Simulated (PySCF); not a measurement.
NbSe(OSiH3)3: computed shieldings and shifts

NbSe(OSiH3)3, H9NbO3SeSi3, point group C1.

Geometry (Å), atoms numbered from 1 in this order:
```xyz
17

Nb    0.0009    0.0200    0.2080
Se    0.1063   -0.0106    2.4948
O     1.5984   -0.7053   -0.4531
Si    3.1165   -1.3968   -0.2696
H     3.5179   -1.3238    1.1641
H     4.0820   -0.6440   -1.1200
H     3.0506   -2.8169   -0.7182
O    -0.2121    1.7964   -0.3529
Si   -0.3799    3.4480   -0.1100
H    -0.5541    3.7137    1.3463
H    -1.5736    3.9169   -0.8698
H     0.8432    4.1307   -0.6201
O    -1.4614   -1.0179   -0.3366
Si   -2.7617   -2.0548   -0.1171
H    -3.1680   -2.0369    1.3168
H    -2.3493   -3.4292   -0.5213
H    -3.8841   -1.5901   -0.9808
```

GIAO calculations in PySCF 2.14 on the PBE0-D3(BJ)/def2-SVP structure: isolated species, scalar relativity only through the core potential, equivalent atoms averaged; basis pcSseg-1 (def2-TZVP on Nb).

Problem. Give the isotropic shieldings (ppm) with KT2, PBE0.

Solution. 
```json
{"atoms": "Se2", "environment": "selenium bonded to Nb", "KT2": "-70", "PBE0": "-349"}
{"atoms": "Si4/Si9/Si14", "environment": "silicon bonded to O, 3 H", "KT2": "368.6", "PBE0": "363.6"}
{"atoms": "O3/O8/O13", "environment": "oxygen bonded to Nb, Si", "KT2": "48.5", "PBE0": "58.9"}
{"atoms": "H5/H6/H7/H10/H11/H12/H15/H16/H17", "environment": "hydrogen on a silicon bonded to O", "KT2": "25.69", "PBE0": "25.92"}
{"atoms": "HOMO–LUMO gap (eV)", "environment": "–", "KT2": "3.48", "PBE0": "5.33"}
```

Problem. And the chemical shifts, against references computed in the same way?

Solution. 
| atoms | nucleus, reference | KT2 | PBE0 |
| --- | --- | --- | --- |
| Se2 | $^{77}$Se, Me2Se | 1792 | 2119 |
| Si4/Si9/Si14 | $^{29}$Si, TMS | -7.6 | -11.6 |
| O3/O8/O13 | $^{17}$O, H2O | 282.2 | 275.6 |
| H5/H6/H7/H10/H11/H12/H15/H16/H17 | $^{1}$H, TMS | 5.49 | 5.35 |

Problem. Which part of the shielding of Se2 depends on the functional?

Solution. Diamagnetic: KT2 3009, PBE0 3005 ppm; paramagnetic: KT2 -3080, PBE0 -3355 ppm. The diamagnetic part, set mainly by inner electrons, hardly moves; the paramagnetic part goes with low-lying magnetically allowed excitations and carries the spread.

Nb is described by an effective core potential, so it has no shielding of its own here; spin–orbit effects on the atoms bonded to it, which can be large, are absent, and the values of these neighbours are rough. Relativistic effects, spin–orbit coupling among them, are left out; they matter for Se and for the light atoms bonded to it. Unscaled 17O shifts of doubly bonded oxygen tend to come out too high, by tens of ppm or more. Experimental scales use liquid or dissolved standards, which lie at an offset from isolated H2O (liquid H2O: subtract about 36 ppm).

Wall time of the runs with 17 atoms in the input: PBE0/pcSseg-1 Nb:def2-TZVP NMR shielding, 99 s; KT2/pcSseg-1 Nb:def2-TZVP NMR shielding, 1.7 min. They ran on one thread of Arm Neoverse V1. Each time covers all that its run computed. The hosts were shared with other jobs.
